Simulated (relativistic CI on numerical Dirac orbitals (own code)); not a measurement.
# Energy levels of Hs³²⁺

These numbers are calculated, not measured: Dirac-Coulomb-Breit CI, orbitals from a KLI potential per configuration, model QED (radiative potential, 1s self-energy scaled to tabulated hydrogen-like ionisation energies), unscaled Slater integrals (own radial code, finite nucleus).

CI space (outside the closed core [Kr] 4d10): 4f¹⁴5s²5p⁶5d⁸, 4f¹⁴5s²5p⁶5d⁷5f, 4f¹⁴5s²5p⁵5d⁹, 4f¹⁴5s²5p⁶5d⁷6s, 4f¹⁴5s²5p⁶5d⁷5g, 4f¹⁴5s²5p⁵5d⁸5f, 4f¹⁴5s5p⁶5d⁹, 4f¹⁴5s²5p⁶5d⁶5f6s, 4f¹⁴5s²5p⁶5d⁷6p, 4f¹⁴5s²5p⁵5d⁸5g, 4f¹⁴5s5p⁶5d⁸5f, 4f¹⁴5s²5p⁶5d⁶6s6p, 4f¹⁴5s²5p⁶5d⁷6d, 4f¹⁴5s²5p⁵5d⁸6s, 4f¹⁴5s²5p⁶5d⁷6f, 4f¹⁴5s²5p⁶5d⁷7p, 4f¹⁴5s²5p⁵5d⁸6d, 4f¹³5s²5p⁶5d⁹, 4f¹⁴5p⁶5d⁹5f, 4f¹⁴5s²5p⁶5d⁶6s², 4f¹⁴5s²5p⁶5d⁵5f6s², 4f¹⁴5s²5p⁶5d⁵5g6s², 4f¹⁴5s²5p⁵5d⁶5f6s², 4f¹⁴5p⁶5d¹⁰, 4f¹⁴5p⁵5d¹⁰5f, 4f¹⁴5p⁶5d⁹6s, 4f¹⁴5p⁵5d¹⁰6s, 4f¹⁴5p⁵5d⁹5f6s. Double excitations out of closed p, d and f shells are left out; levels of such configurations are missing from the list, as are those of other unlisted configurations, and high levels can miss mixing partners. These lack a partner that the ground configuration has and come out too high: 4f¹⁴5s²5p⁵5d⁸5g, 4f¹⁴5s²5p⁵5d⁸6d.

The lowest level is 4f¹⁴5s²5p⁶5d⁸ ³F4, with 84 % of that term; Hund's rules for 4f¹⁴5s²5p⁶5d⁸ give ³F with J = 4, in agreement.

```csv
No.,Configuration,Term,J,E (eV),%,Next component (%),Lifetime (s),jj configuration (%)
1,4f¹⁴5s²5p⁶5d⁸,³F,4,0.000,84,15 ¹G,,5d5/2^4 (99)
2,4f¹⁴5s²5p⁶5d⁸,¹D,2,2.722,48,43 ³P,7.00e+01,5d5/2^4 (99)
3,4f¹⁴5s²5p⁶5d⁸,¹S,0,9.589,50,49 ³P,1.62e-01,5d5/2^4 (99)
4,4f¹⁴5s²5p⁶5d⁸,³F,3,29.030,100,,3.32e-06,5d3/2^3 5d5/2^5 (100)
5,4f¹⁴5s²5p⁶5d⁸,³P,2,31.891,50,30 ³F,5.78e-06,5d3/2^3 5d5/2^5 (99)
6,4f¹⁴5s²5p⁶5d⁸,³P,1,33.062,99,,4.96e-06,5d3/2^3 5d5/2^5 (99)
7,4f¹⁴5s²5p⁶5d⁸,¹G,4,33.535,84,15 ³F,1.17e-05,5d3/2^3 5d5/2^5 (99)
8,4f¹⁴5s²5p⁶5d⁸,³F,2,60.414,62,32 ¹D,2.12e-06,5d3/2^2 5d5/2^6 (99)
9,4f¹⁴5s²5p⁶5d⁸,³P,0,68.303,50,50 ¹S,1.60e-06,5d3/2^2 5d5/2^6 (99)
10,4f¹⁴5s²5p⁵5d⁹,³D°,3,182.505,28,23 4f¹⁴5s²5p⁶5d⁷5f ³D°,8.45e-11,5d5/2^3 5f5/2 (56)
11,4f¹⁴5s²5p⁵5d⁹,¹D°,2,182.569,33,25 ³P°,5.68e-11,5p3/2^3 5d5/2^5 (65)
12,4f¹⁴5s²5p⁵5d⁹,³F°,4,182.782,49,13 4f¹⁴5s²5p⁶5d⁷5f ³F°,1.77e-10,5p3/2^3 5d5/2^5 (49)
13,4f¹⁴5s²5p⁵5d⁹,³F°,4,184.298,38,18 4f¹⁴5s²5p⁶5d⁷5f ³G°,8.16e-11,5d5/2^3 5f5/2 (53)
14,4f¹⁴5s²5p⁶5d⁷5f,⁵G°,5,184.408,31,22 ³G°,7.66e-09,5d5/2^3 5f5/2 (90)
15,4f¹⁴5s²5p⁶5d⁷5f,³P°,2,185.619,24,22 ⁵P°,1.01e-09,5d5/2^3 5f5/2 (93)
16,4f¹⁴5s²5p⁶5d⁷5f,⁵H°,6,186.323,23,23 ³H°,1.63e-04,5d5/2^3 5f5/2 (89)
17,4f¹⁴5s²5p⁶5d⁷5f,³D°,1,186.785,50,12 ⁵D°,5.53e-10,5d5/2^3 5f5/2 (85)
18,4f¹⁴5s²5p⁶5d⁷5f,³I°,7,186.936,31,21 ³K°,2.84e-02,5d5/2^3 5f5/2 (96)
19,4f¹⁴5s²5p⁶5d⁷5f,³F°,2,187.197,38,18 ³D°,7.66e-11,5d5/2^3 5f5/2 (74)
20,4f¹⁴5s²5p⁶5d⁷5f,³G°,4,188.359,30,21 ¹G°,8.89e-10,5d5/2^3 5f5/2 (93)
21,4f¹⁴5s²5p⁶5d⁷5f,³F°,3,188.560,20,17 4f¹⁴5s²5p⁵5d⁹ ³D°,3.58e-11,5d5/2^3 5f5/2 (45)
22,4f¹⁴5s²5p⁶5d⁷5f,³F°,3,189.341,34,21 ³G°,3.09e-10,5d5/2^3 5f5/2 (83)
23,4f¹⁴5s²5p⁶5d⁷5f,³P°,0,190.858,58,34 ⁵D°,4.08e-09,5d5/2^3 5f5/2 (98)
24,4f¹⁴5s²5p⁶5d⁷5f,³H°,6,191.826,44,26 ⁵G°,1.37e-05,5d5/2^3 5f7/2 (89)
25,4f¹⁴5s²5p⁶5d⁷5f,⁵I°,8,192.277,55,38 ³K°,9.40e-04,5d5/2^3 5f7/2 (99)
26,4f¹⁴5s²5p⁶5d⁷5f,³F°,3,192.908,33,16 ³G°,1.98e-10,5d5/2^3 5f5/2 (92)
27,4f¹⁴5s²5p⁶5d⁷5f,³G°,5,192.976,24,20 ³H°,5.03e-09,5d5/2^3 5f5/2 (73)
28,4f¹⁴5s²5p⁶5d⁷5f,³D°,1,193.030,31,24 ³P°,8.89e-11,5d5/2^3 5f5/2 (74)
29,4f¹⁴5s²5p⁶5d⁷5f,⁵H°,7,193.814,41,41 ³I°,3.07e-04,5d5/2^3 5f7/2 (95)
30,4f¹⁴5s²5p⁶5d⁷5f,³D°,2,193.912,35,22 ¹D°,2.36e-10,5d5/2^3 5f7/2 (79)
31,4f¹⁴5s²5p⁶5d⁷5f,³G°,4,194.230,31,21 ³F°,9.89e-10,5d5/2^3 5f5/2 (81)
32,4f¹⁴5s²5p⁶5d⁷5f,³D°,2,194.611,31,20 ³F°,1.29e-10,5d5/2^3 5f5/2 (75)
33,4f¹⁴5s²5p⁵5d⁹,¹P°,1,195.881,25,21 4f¹⁴5s²5p⁶5d⁷5f ³P°,1.90e-11,5p3/2^3 5d5/2^5 (47)
34,4f¹⁴5s²5p⁶5d⁷5f,³G°,5,196.600,44,24 ³H°,2.87e-09,5d5/2^3 5f7/2 (73)
35,4f¹⁴5s²5p⁶5d⁷5f,³F°,4,198.356,34,23 ¹G°,1.77e-09,5d5/2^3 5f7/2 (83)
36,4f¹⁴5s²5p⁶5d⁷5f,³D°,3,199.536,19,16 ³F°,4.05e-12,5d5/2^3 5f7/2 (50)
37,4f¹⁴5s²5p⁶5d⁷5f,³H°,6,199.652,49,28 ⁵G°,1.49e-04,5d5/2^3 5f7/2 (97)
38,4f¹⁴5s²5p⁶5d⁷5f,³F°,4,201.439,43,13 ¹G°,6.36e-11,5d5/2^3 5f7/2 (90)
39,4f¹⁴5s²5p⁶5d⁷5f,³P°,2,202.402,30,20 ³D°,4.34e-09,5d5/2^3 5f7/2 (95)
40,4f¹⁴5s²5p⁶5d⁷5f,⁵D°,4,202.812,19,18 ³G°,3.18e-12,5d5/2^3 5f7/2 (65)
41,4f¹⁴5s²5p⁶5d⁷5f,³H°,5,203.320,21,17 ³G°,3.06e-12,5d5/2^3 5f7/2 (59)
42,4f¹⁴5s²5p⁶5d⁷5f,³P°,1,203.909,31,25 ³D°,3.64e-12,5d5/2^3 5f7/2 (68)
43,4f¹⁴5s²5p⁶5d⁷5f,³G°,5,204.104,40,24 ⁵F°,1.23e-10,5d5/2^3 5f7/2 (95)
44,4f¹⁴5s²5p⁶5d⁷5f,³D°,2,204.117,29,19 ³F°,3.79e-12,5d5/2^3 5f7/2 (53)
45,4f¹⁴5s²5p⁶5d⁷5f,³D°,3,204.713,35,17 ¹F°,1.14e-10,5d5/2^3 5f7/2 (93)
```

Energies count from the lowest computed level; ° marks odd parity; lifetimes are radiative, by E1, M1, E2, M2, E3 decay to levels of this space only. Filled j subshells are mostly left out of the jj labels.

The mean weight of the leading LS term, summed over parents, in these 45 levels is 41 %, and that of the leading jj configuration (from the same eigenvectors) 82 %, so jj coupling describes them better and the LS labels are nominal.

At this charge energies of transitions that change n are usually good to better than 1 %, and those within a shell (Δn = 0) to a few per cent. Terms inside the open d or f shell come out 10 to 20 % too wide with unscaled integrals.

LS names give the leading component of a level, which can be under half, so a name can repeat, a term be missing and a line seem to break the LS rules.

The run behind this needed 10 s of wall time on one thread of Arm Neoverse V1. The host was shared with other jobs.
